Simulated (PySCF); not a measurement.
A run for PySCF: R-B3LYP/6-31G* on BFH4O (SMILES BF.O), a point of a bond scan (R = 1.307 Å).

```python
from pyscf import gto, scf, dft, mp
from pyscf.data.elements import chemcore

mol = gto.M(
    atom='''
    B    -0.69712148    0.24214872    0.15347662
    H    -0.93346097    0.39114783    1.32104340
    H    -1.54976694   -0.17853158   -0.57952617
    F     0.15679436    1.16836710   -0.40105240
    O     0.34632678   -1.19622151    0.24625223
    H     1.39636850   -0.89256706    0.96195376
    H     0.66293638   -1.39759941   -0.64584812
    ''',
    basis='6-31g*',
    cart=True,
    charge=0, spin=0, verbose=3, max_memory=1800)
mf = dft.RKS(mol, xc='b3lyp')
mf.conv_tol = 1e-8
mf.max_cycle = 100
mf.kernel()
if not mf.converged:
    mf = mf.newton().run(mf.mo_coeff, mf.mo_occ)
```

The log:

```
converged SCF energy = -202.303878135977
```

The run converged.

Cost: roughly 5 core-seconds.
